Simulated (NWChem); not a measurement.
|  | SMILES | formula | geometry optimised at |
|---|---|---|---|
| A | C[O][InH][F] | CH4FInO | PBE0/def2-SVP |
| B | [SeH][Be][SiH3] | BeSiH4Se | PBE0/def2-SVP |
| C | [CH3][Be][NH2] | CH5BeN | PBE0/def2-SVP |
| D | C1=CO[SiH2]1 | C2H4OSi | PBE0/def2-SVP |

**Question.** Rank by dipole moment, lowest first, as NWChem gives it at Hartree-Fock/def2-TZVP; def2 core potentials past Kr. Flexible species stand in one conformer each, which need not be the lowest.

**Answer.** B (0.52 D), C (1.02 D), D (1.32 D), A (2.30 D)
